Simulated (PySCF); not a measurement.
# Four-centre ligand exchange

Start structure (CH$_{5}$BF$_{2}$S, closed shell), relaxed at PBE0-D4/def2-TZVP:

```
10
angstrom
B -0.4052 0.7882 -0.2034
C 0.1655 0.1563 -1.5041
F -1.6589 0.5918 0.1858
F 0.2844 1.6661 0.5153
H 1.1525 -0.5163 2.4261
S 0.5312 -1.5037 1.7630
H 1.2482 0.0360 -1.4570
H -0.2968 -0.8059 -1.7256
H -0.0507 0.8237 -2.3468
H -0.6463 -1.2308 2.3464
```

The step: CH₃BF₂ ([CH3][B]([F])[F]) + H₂S → BHSF₂ ([F][B]([F])[SH]) + CH₄; bonds formed: B1–S6, C2–H5; bonds broken: B1–C2, H5–S6. PySCF 2.14 with density fitting (its default auxiliary sets; JK sets also for MP2 and CCSD(T)); basis: def2-TZVPP and def2-QZVPP; cores frozen in the correlated methods. Extrapolation: Hartree–Fock as exp(−7.88 √X), correlation as X^−2.97. Energies below are by CCSD(T) at an estimated basis limit (MP2 extrapolated from triple and quadruple zeta, plus CCSD(T) − MP2 in triple zeta).

What are the electronic barrier and the energy of the step, from the start structure to the end structure? (An estimate is asked for; the value comes from the calculation.)

Computed: Barrier 172.7 kJ/mol; step energy -42.7 kJ/mol (downhill); reverse barrier, their difference, 215.5 kJ/mol. Barrier and step energy count from the start structure, the reverse barrier from the end structure.

The saddle point: One imaginary mode of 1128i cm⁻¹.
| pair | start (Å) | saddle (Å) | end (Å) |
| --- | --- | --- | --- |
| B1–S6 | 3.16 | 2.08 | 1.80 |
| C2–H5 | 4.11 | 1.42 | 1.09 |
| B1–C2 | 1.55 | 1.76 | 3.52 |
| H5–S6 | 1.34 | 1.65 | 3.36 |

Zero-point energy (harmonic, PBE0-D4): ZPE is 164.9 kJ/mol at the start and 163.3 kJ/mol at the saddle, so the barrier goes from 172.7 to 171.1 kJ/mol.

The T1 diagnostic stays at or below 0.012. The end structure is not quite a true minimum (one mode of 36i cm⁻¹).

Labels in which every atom is bracketed show which atoms are joined, not bond orders.

For scale, one of the runs: CCSD(T)/def2-TZVPP, 236 basis functions, launched by `OMP_NUM_THREADS=4 python run.py`. Time: 19 min of wall clock on 4 CPU threads of an Arm Neoverse V2; the host was shared. Peak host memory: 5.2 GiB.
